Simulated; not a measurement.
A set of 12 reactions (redistribution), with CCSD(T)/CBS values in kJ/mol:

```
                                                                               reaction      ΔE
          `C[O][Y]([CH3])[F]` + `F[Si](F)(S)Cl` → `[CH3][Y]([F])[F]` + `CO[Si](F)(S)Cl`   -21.4
                    `N[SiH](F)CCl` + `COB([SiH3])Cl` → `N[SiH]([SiH3])CCl` + `COB(F)Cl`    12.4
                       `C[O][Y]([CH3])[F]` + `BC(O)O` → `[CH3][Y]([OH])[F]` + `BC(O)OC`   -16.3
       `[OH][Sc]([Cl])[Cl]` + `F[Si](F)(Br)Br` → `[F][Sc]([Cl])[Cl]` + `O[Si](F)(Br)Br`    -6.1
           `[CH3][AlH][SiH2]CF` + `B[SiH2]C=O` → `B[SiH2][SiH2]CF` + `[CH3][AlH][CH]=O`     5.7
        `[F][Al]1[CH2][GeH2]1` + `C[SiH](I)CF` → `[I][Al]1[CH2][GeH2]1` + `C[SiH](F)CF`   -23.1
              `C[SiH](N)[AlH2]` + `N=C(O)[SiH3]` → `C[SiH](N)O` + `N=[C]([AlH2])[SiH3]`  -120.0
      `C[O][SnH]([CH3])[SeH]` + `NC[SiH2]S` → `S[SiH2]C[SeH]` + `C[O][SnH]([CH3])[NH2]`    43.2
                          `BB1CC1` + `CN([SiH3])B[SiH3]` → `[SiH3]BB1CC1` + `CNB[SiH3]`    28.8
`[CH3][AlH][C]1(O)BC1` + `C[SiH2]O[SiH2]F` → `[CH3][AlH][O][SiH2]C` + `OC1([SiH2]F)BC1`   -28.5
    `[NH2][Al]([F])[Cl]` + `[SiH3][GaH][SH]` → `[NH2][Al]([F])[SH]` + `[SiH3][GaH][Cl]`    27.1
`[SH][Zr]([Cl])([Cl])[Cl]` + `OC[SiH](O)F` → `[OH][Zr]([Cl])([Cl])[Cl]` + `O[SiH](F)CS`  -103.0
```

Program: an electronic-structure code. Geometries: PBE0-D4/def2-TZVP. ΔE: electronic, gas phase. CCSD(T)/CBS adds triple-zeta CCSD(T) − MP2 to the extrapolated MP2 energy (def2 sets, frozen cores). Functionals use def2-TZVPP. B3LYP here is the variant with VWN-RPA as its local correlation; programs differ in this. def2 core potentials past Kr. For Br, Ga, Ge, I, Sc, Se, Sn, Y, Zr outer-core shells are correlated without core-valence functions, which leaves a few kJ/mol of doubt a bond. Scalar relativity is left out up to krypton. One conformer a species, not always the lowest. Close contacts that the SMILES don't draw, and that count in the energies: O···B 1.66 Å in `BC(O)O`; O···B 1.65 Å in `BC(O)OC`; F···Al 2.06 Å in `[CH3][AlH][SiH2]CF`; F···B 1.84 Å in `B[SiH2][SiH2]CF`.

**Question.** Give the mean, mean absolute and largest difference (level minus CCSD(T)/CBS, kJ/mol) for: PBE-D4, B3LYP-D4, ωB97X-V, ωB97M-V, B2PLYP, PBE0, B3LYP, HF/def2-TZVPP, MP2/def2-TZVPP, SCS-MP2/def2-TZVPP, CCSD(T)/def2-TZVPP, HF/def2-QZVPP, HF/CBS(def2), MP2/CBS(def2). (An estimate is asked.)

**Answer.** Computed: 
```
             level  mean  mean absolute  largest
            PBE-D4   1.0           10.4     35.6
          B3LYP-D4  -0.3            4.6     11.1
           ωB97X-V  -1.3            4.6     16.0
           ωB97M-V  -1.2            2.7     -7.5
            B2PLYP  -0.2            3.0     -5.4
              PBE0   0.6            8.2     29.2
             B3LYP   0.2            6.0     13.0
     HF/def2-TZVPP  -0.5            9.0     23.1
    MP2/def2-TZVPP  -0.5            3.0     -8.0
SCS-MP2/def2-TZVPP  -0.4            3.6      8.9
CCSD(T)/def2-TZVPP  -0.4            2.9      6.4
     HF/def2-QZVPP  -0.3            9.0     24.0
      HF/CBS(def2)  -0.2            9.0     24.1
     MP2/CBS(def2)  -0.1            2.9      8.4
```

The largest T1 diagnostic in the set is 0.016, for `B[SiH2]C=O` (customary mark 0.02).

CCSD(T)/CBS is a level of theory with its own doubt, and the functionals carry their triple-zeta basis error, so these figures describe this set and don't rank the functionals.

Wall times of runs on species here (4 to 15 atoms): PBE-D4/def2-TZVPP single point (47 runs), 0.8 to 4.6 s each on 2 to 4 threads, plus one NVIDIA H100 GPU for 3 of the runs; B3LYP-D4/def2-TZVPP single point (47 runs), 1.4 to 9 s each on 2 to 4 threads, plus one NVIDIA H100 GPU for 3 of the runs; wB97X-V/def2-TZVPP single point (47 runs), 2.4 to 16 s each on 2 to 4 threads, plus one NVIDIA H100 GPU for 3 of the runs; MP2/def2-QZVPP single point (46 runs), 2.8 to 46 s each on 2 to 4 threads, plus one NVIDIA H100 GPU for 4 of the runs; PBE0-D4/def2-TZVP relaxation (47 runs), 5.5 s to 4.6 min each on 2 to 4 threads, plus one NVIDIA H100 GPU for 4 of the runs; CCSD(T)/def2-TZVPP single point (47 runs), 3.5 s to 9.9 min each on 2 to 4 threads, plus one NVIDIA H100 GPU for 5 of the runs. They ran on various AMD EPYC, Arm Neoverse and Intel Xeon processors (where recorded). Some hosts and some GPUs were shared with other jobs. The program was a development build.
